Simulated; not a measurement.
Correlation energies from several functionals, in hartree. Species: Lr2+ [Rn] 5f14 7s1; Zn23+ [He] 2s2 2p3. Method: non-relativistic Kohn-Sham, PBE, spin-polarised, spherical densities, point nucleus; computed with a radial shooting solver on a logarithmic mesh with Libxc functionals. Every spin shell is full or empty, so the densities are truly spherical. Functionals are evaluated on that one density, not self-consistently.

functional,Lr2+,Zn23+
PW92,-11.006,-0.73843
VWN5,-11.049,-0.74140
PZ,-11.020,-0.72544
Wigner,-5.4796,-0.29740
PBEsol,-7.3770,-0.27654
PW91,-7.0922,-0.27998
AM05,-10.431,-0.66236
OP (B88),-5.5729,-0.28404
TPSS,-6.6258,-0.22954
revTPSS,-6.6707,-0.23418
SCAN,-6.6987,-0.23242
r2SCAN,-6.7019,-0.23477
B95,-8.3099,-0.34694
Tao-Mo,-6.5138,-0.19754

Run times: of two timed runs behind this, the shorter took 0.06 s of wall time and the longer 0.27 s, on one thread (processor not recorded).
